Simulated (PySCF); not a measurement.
Static polarisabilities and like-pair C6 coefficients by linear response at CAM-B3LYP/def2-SVPD (PySCF, frozen core in the response, non-relativistic, gas phase), PBE0-D3(BJ)/def2-SVP geometries, one conformer each; atomic units unless stated.

| label | species | α | C6 |
| --- | --- | --- | --- |
| P | `CC(C)=CC(N)=O` | 76.1 | 2324 |
| Q | `COC1=NCCC1` | 69.0 | 2138 |
| R | `FP(F)P[SiH3]` | 83.1 | 2294 |
| S | `N(C(=O)C)=C(C)C` | 73.1 | 2267 |
| T | `F[CH2][AlH2-][n+]1ccccc1` | 105.8 | 4090 |
| U | `CC(C)(C)N=C=O` | 70.9 | 2230 |

**Question.** Estimate the unlike-pair coefficients by the rule C6(AB) = 2·C6(AA)·C6(BB) / [C6(AA)·αB/αA + C6(BB)·αA/αB], and compare with the geometric mean, for PS, PT, PU, QS, RS, RT, RU and TU.

**Answer.** 
```
pair  combination rule  geometric mean  ratio
  PS              2295            2295  1.000
  PT              3080            3083  0.999
  PU              2274            2277  0.999
  QS              2201            2202  1.000
  RS              2263            2281  0.992
  RT              3060            3063  0.999
  RU              2239            2262  0.990
  TU              3006            3020  0.995
```

The rule is exact for one-pole polarisabilities and never exceeds the geometric mean; the two meet where both partners have the same effective excitation energy. These unlike-pair values are estimates, not computed integrals.

Cost: 6 timed runs behind this (TDDFT CAM-B3LYP/def2-SVPD; inputs of 9 to 18 atoms) took 30 s to 8.7 min of wall time each (median 40 s), on one thread of various Arm Neoverse and Intel Xeon processors. The hosts were shared, so the times are rough.
